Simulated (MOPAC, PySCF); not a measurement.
C₃H₄O, SMILES `OC1C=C1` (H–O–C–C torsion 97°), neutral singlet in the gas phase. 

Cartesian coordinates (Å):
SMILES: C1=CC1O
```xyz
8

O      1.3860     0.3639    -0.6503
C      0.3724     0.1561     0.3066
C     -0.7798    -0.7175    -0.0105
C     -0.9913     0.5576    -0.0625
H      2.1107    -0.2409    -0.4670
H      0.7352     0.2688     1.3266
H     -1.1422    -1.7213    -0.1457
H     -1.6500     1.3822    -0.2699
```
Charge 0, multiplicity 1.

All levels are single points at this geometry (M06-2X/def2-TZVP); Pople sets use spherical d functions. Orbital energies aren't observables, and empty levels follow the basis.

```csv
level,HOMO (eV),LUMO (eV),gap (eV),dipole (D),"vertical IE, Delta-SCF (eV)"
B3LYP-D3(BJ)/def2-TZVP in PySCF,-7.24,-0.23,7.00,1.58,9.92
M06-2X/def2-TZVP in PySCF,-8.90,0.96,9.86,1.64,10.15
B3LYP/6-311+G** in PySCF,-7.32,-0.40,6.92,1.74,–
B3LYP/6-31G* in PySCF,-6.78,0.39,7.17,1.56,9.65
M06-2X/6-31G* in PySCF,-8.55,1.56,10.11,1.63,–
PM7 in MOPAC,-10.62,0.49,11.12,1.78,–
```
